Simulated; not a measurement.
Computed with an electronic-structure code on PBE0-D4/def2-TZVP structures; ΔE is electronic, products minus reactants. CBS: MP2 limit from def2 TZ/QZ plus the TZ coupled-cluster correction, frozen cores. This one scheme is used for every species. DFT in def2-TZVPP. B3LYP here is the variant with VWN-RPA as its local correlation; programs differ in this. Each species was taken in one conformer, which may not be the lowest.

Reaction (ligand exchange at the Si–C bond): `CC#C[SiH2]C` + `C=N` → `C=N[SiH2]C` + `C#CC`

(1) Is it downhill or uphill in electronic energy at CCSD(T)/CBS, and by how much? (Estimate.)

(2) What do these levels give: PBE0-D4, B3LYP-D4, ωB97M-V, B2PLYP, r2SCAN, B3LYP, CCSD/def2-TZVPP, CCSD(T)/def2-TZVPP, HF/def2-QZVPP, SCS-MP2/def2-QZVPP, HF/CBS(def2), MP2/CBS(def2)? (Best estimate.)

Largest T1 diagnostic among the species: 0.012.

Answers

(1) The program gave: Uphill: ΔE = +3.9 kJ/mol.

(2) Computed: PBE0-D4 6.1, B3LYP-D4 1.8, ωB97M-V 1.5, B2PLYP 3.0, r2SCAN 5.2, B3LYP 2.8, CCSD/def2-TZVPP 4.6, CCSD(T)/def2-TZVPP 5.7, HF/def2-QZVPP -1.4, SCS-MP2/def2-QZVPP 3.5, HF/CBS(def2) -1.5, MP2/CBS(def2) 2.8 kJ/mol.

In def2-TZVPP, CCSD(T) changes the Hartree–Fock value by +6.4 kJ/mol (the triples alone add +1.1 kJ/mol) and MP2 changes it by +5.3 kJ/mol.

Wall times of runs on species here (5 to 13 atoms): PBE0-D4/def2-TZVPP single point (4 runs), 0.75 to 2.5 s each; CCSD(T)/def2-TZVPP single point (4 runs), 2.5 s to 2.3 min each. They ran on 2 to 4 threads of Arm Neoverse V1 or Arm Neoverse V2 (where recorded). Some hosts were shared, so the times are rough. The program was a development build.
